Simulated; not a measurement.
All-electron atom: Am III in [Rn] 5f7. Calculated with a radial shooting solver on a logarithmic mesh with Libxc functionals: Dirac Kohn-Sham, PBEsol, spin-unpolarised, spherical densities, finite nucleus; open shells fill j = l - 1/2 first; Fermi nuclear charge, rms radius 5.9048 fm.

Normalised radial functions P(r) = r R(r) (large component), r in bohr:

r	5d5/2	6p3/2	5f7/2
0.0005282	0.0000	0.0004	0.0000
0.0008201	0.0000	0.0009	0.0000
0.001284	0.0000	0.0021	0.0000
0.001993	0.0001	0.0046	0.0000
0.003095	0.0004	0.0100	0.0000
0.004844	0.0015	0.0212	0.0000
0.007521	0.0051	0.0422	0.0000
0.01168	0.0161	0.0779	0.0002
0.01828	0.0487	0.1269	0.0011
0.02838	0.1288	0.1604	0.0052
0.04407	0.2862	0.1130	0.0210
0.06897	0.4767	-0.0690	0.0743
0.1071	0.4265	-0.2201	0.2029
0.1663	-0.1556	-0.0077	0.3922
0.2603	-0.7179	0.3083	0.4309
0.4041	-0.0498	-0.0799	0.0310
0.6275	1.1282	-0.4449	-0.6217
0.9821	1.0529	0.2787	-0.9124
1.525	0.3385	0.8739	-0.7012
2.368	0.0374	0.5798	-0.3628
3.706	0.0009	0.1391	-0.1219
5.754	0.0000	0.0100	-0.0221

5d5/2: eigenvalue -119.45 eV, 2 radial nodes at r = 0.152, 0.411 bohr, <r> = 0.838 bohr, 90 % of the charge inside 1.22 bohr. 6p3/2: eigenvalue -33.792 eV, 4 radial nodes at r = 0.0598, 0.168, 0.383, 0.863 bohr, <r> = 1.81 bohr, 90 % of the charge inside 2.61 bohr. 5f7/2: eigenvalue -15.102 eV, 1 radial node at r = 0.413 bohr, <r> = 1.36 bohr, 90 % of the charge inside 2.24 bohr.

Run time: the calculation behind this needed 0.17 s of wall time on one thread (processor not recorded).
